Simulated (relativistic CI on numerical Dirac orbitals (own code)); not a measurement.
# Forbidden transitions in Ts⁶¹⁺

These numbers are calculated, not measured: Dirac-Coulomb-Breit CI, separate exchange-only KLI orbitals for each configuration, model QED, unscaled Slater integrals (own radial code, finite nucleus).

Configuration list (outside the closed core [Ar] 3d10): 4s2 4p6 4d10 4f10, 4s2 4p6 4d9 4f11, 4s2 4p6 4d8 4f12, 4s2 4p6 4d10 4f9 5s, 4s2 4p6 4d10 4f8 5s2, 4s2 4p5 4d10 4f11, 4s2 4p4 4d10 4f12, 4s 4p6 4d10 4f11, 4s2 4p5 4d9 4f12, 4p6 4d10 4f12, 4s 4p6 4d9 4f12. Levels of other configurations are missing.

```tsv
λ vac (nm)	Lower	Upper	Type	A (s⁻¹)	E lower (cm⁻¹)	E upper (cm⁻¹)
19.910	4s2 4p6 4d10 4f10 5I_8 [1]	4s2 4p6 4d10 4f10 3I_7 [18]	M1	1.01e+05	0	502270
21.208	4s2 4p6 4d10 4f10 5I_8 [1]	4s2 4p6 4d10 4f10 3L_9 [14]	M1	1.54e+05	0	471525
21.246	4s2 4p6 4d10 4f10 3G_5 [2]	4s2 4p6 4d10 4f10 3G_5 [24]	M1	2.50e+05	72376	543059
23.425	4s2 4p6 4d10 4f10 3H_6 [4]	4s2 4p6 4d10 4f10 3H_6 [25]	M1	6.34e+05	128269	555162
23.506	4s2 4p6 4d10 4f10 5I_8 [1]	4s2 4p6 4d10 4f10 5I_8 [10]	M1	1.17e+06	0	425424
24.677	4s2 4p6 4d10 4f10 3F_4 [6]	4s2 4p6 4d10 4f10 5D_3 [28]	M1	7.40e+05	152144	557372
24.764	4s2 4p6 4d10 4f10 3F_4 [6]	4s2 4p6 4d10 4f10 3H_4 [26]	M1	4.34e+05	152144	555958
25.210	4s2 4p6 4d10 4f10 3G_5 [2]	4s2 4p6 4d10 4f10 3H_6 [13]	M1	3.87e+05	72376	469046
25.239	4s2 4p6 4d10 4f10 3D_2 [3]	4s2 4p6 4d10 4f10 5S_2 [17]	M1	1.05e+06	82172	478386
25.400	4s2 4p6 4d10 4f10 3D_2 [3]	4s2 4p6 4d10 4f10 5F_3 [16]	M1	6.88e+05	82172	475865
25.401	4s2 4p6 4d10 4f10 3D_2 [3]	4s2 4p6 4d10 4f10 3D_1 [15]	M1	1.31e+06	82172	475857
25.588	4s2 4p6 4d10 4f10 5I_8 [1]	4s2 4p6 4d10 4f10 5I_7 [9]	M1	1.92e+06	0	390811
25.687	4s2 4p6 4d10 4f10 3G_5 [2]	4s2 4p6 4d10 4f10 3G_4 [12]	M1	1.55e+06	72376	461677
25.780	4s2 4p6 4d10 4f10 3G_5 [2]	4s2 4p6 4d10 4f10 5F_5 [11]	M1	7.97e+05	72376	460269
26.546	4s2 4p6 4d10 4f10 3H_6 [4]	4s2 4p6 4d10 4f10 5G_5 [19]	M1	8.57e+05	128269	504974
26.696	4s2 4p6 4d10 4f10 3F_4 [5]	4s2 4p6 4d10 4f10 3F_3 [22]	M1	1.02e+06	145043	519635
27.323	4s2 4p6 4d10 4f10 3F_4 [6]	4s2 4p6 4d10 4f10 5D_4 [21]	M1	6.82e+05	152144	518132
27.783	4s2 4p6 4d10 4f10 3F_4 [5]	4s2 4p6 4d10 4f10 5G_5 [19]	M1	2.81e+05	145043	504974
29.345	4s2 4p6 4d10 4f10 3H_6 [4]	4s2 4p6 4d10 4f10 3H_6 [13]	M1	2.23e+05	128269	469046
30.120	4s2 4p6 4d10 4f10 3H_6 [4]	4s2 4p6 4d10 4f10 5F_5 [11]	M1	3.98e+05	128269	460269
```

Terms are leading LS components. Brackets give the number of a level in order of energy, since labels repeat. The list gives strong lines, with weight on those to low levels, among the lowest 200 of 2989 levels, so that lines to higher ones, which can be the strongest, are missing. Levels whose partners in the same complex of configurations lie outside the list can be far off, and so can their lines. Rates are taken at the computed energies, electric ones in the length gauge.

At this charge energies of transitions that change n are usually good to better than 1 %, and those within a shell (Δn = 0) to a few per cent.

LS names give the leading component of a level, which can be under half, so a name can repeat, a term be missing and a line seem to break the LS rules.

Cost: the calculation behind this took 1.2 s (wall time) on one thread (processor not recorded).
